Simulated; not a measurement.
Input (CCSD(T)/def2-TZVPPD):
A basis named .json is the Basis Set Exchange file of that set.

Input:
```yaml
crystal:
  periodic: [false, false, false]
  atoms:
    - {symbol: Au, position_ang: [-0.00000000, -0.00000000, -0.20006997]}
    - {symbol: F, position_ang: [0.00000000, 0.00000000, 1.75616975]}
basis:
  gaussian:
    orbitals: def2-TZVPPD.json
total_charge: -1
magnetization: {spin_polarized: true, initial_magnetization: 1}
correlation: {method: ccsd_t, electrons: outside_noble_gas}
```

Output:

```
Functional definition: HF
integrals: 0.17 GiB planned
666 factors; integrals over basis functions are off by at most 9.2e-4 eV
mean field: 0.22 GiB planned
mean field evaluation 1: about -6374.0599 eV, gradient 1.4e1 eV
mean field evaluation 2: about -6374.0668 eV, gradient 1.4e1 eV
mean field evaluation 4: about -6375.0995 eV, gradient 2.1e0 eV
mean field evaluation 8: about -6375.2187 eV, gradient 3.3e-1 eV
mean field evaluation 16: about -6371.7641 eV, gradient 1.6e1 eV
mean field evaluation 32: about -6372.3268 eV, gradient 6.5e-3 eV
mean field evaluation 64: about -6371.4532 eV, gradient 4.4e0 eV
mean field evaluation 96: about -6372.8925 eV, gradient 1.7e-3 eV
mean field evaluation 128: about -6369.2205 eV, gradient 1.5e-3 eV
mean field evaluation 160: about -6370.2426 eV, gradient 3.2e-1 eV
mean field evaluation 192: about -6372.3806 eV, gradient 1.8e0 eV
mean field evaluation 224: about -6370.9574 eV, gradient 6.3e-2 eV
mean field evaluation 256: about -6372.3268 eV, gradient 1.0e-2 eV
mean field evaluation 288: about -6369.9962 eV, gradient 4.4e-1 eV
mean field evaluation 320: about -6370.0280 eV, gradient 5.5e-3 eV
mean field evaluation 352: about -6372.0727 eV, gradient 2.2e0 eV
mean field -6375.22350357 eV, -234.2851424743 hartree, gradient 2.8e-6 eV, S^2 0.770478; 5 other end points of the search recorded, 0 dependent functions left out
determinant -6375.22350357 eV, -234.2851424743 hartree, with singles and doubles -6392.53282951 eV, -234.9212484701 hartree
determinant -6372.89246003 eV, -234.1994782046 hartree, with singles and doubles -6389.92478530 eV, -234.8254046133 hartree
determinant -6372.43137405 eV, -234.1825336072 hartree, with singles and doubles -6389.21917986 eV, -234.7994740915 hartree
determinant -6372.32679824 eV, -234.1786905172 hartree, with singles and doubles -6389.21172897 eV, -234.7992002766 hartree
5 core orbitals not correlated
reference -6375.22350357 eV, -234.2851424743 hartree; 10, 9 occupied and 84, 85 virtual orbitals, 666 factors
second order -18.25976701 eV of doubles, -0.00000000 eV of singles
coupled cluster: 0.51 GiB planned
cycle   1  -17.28246010 eV  change   -8.7e-1 eV  update   2.8e-2
cycle   2  -17.30816222 eV  change   -2.6e-2 eV  update   8.6e-3
cycle   3  -17.30918183 eV  change   -1.0e-3 eV  update   6.2e-3
cycle   4  -17.31074200 eV  change   -1.6e-3 eV  update   2.5e-3
cycle   5  -17.31070933 eV  change    3.3e-5 eV  update   1.4e-3
cycle   6  -17.31195645 eV  change   -1.2e-3 eV  update   8.8e-4
cycle   7  -17.31218623 eV  change   -2.3e-4 eV  update   4.9e-4
cycle   8  -17.31209424 eV  change    9.2e-5 eV  update   2.1e-4
cycle   9  -17.31205364 eV  change    4.1e-5 eV  update   9.6e-5
cycle  10  -17.31204798 eV  change    5.7e-6 eV  update   4.3e-5
cycle  11  -17.31205579 eV  change   -7.8e-6 eV  update   1.7e-5
cycle  12  -17.31206640 eV  change   -1.1e-5 eV  update   6.1e-6
perturbative correction -0.71677310 eV, -0.0263409257 hartree
Total energy: -6393.25234306 eV, -234.9476901055 hartree
```

This state (charge -1, doublet) is run at the relaxed geometry of the species with charge 0 and multiplicity 1.
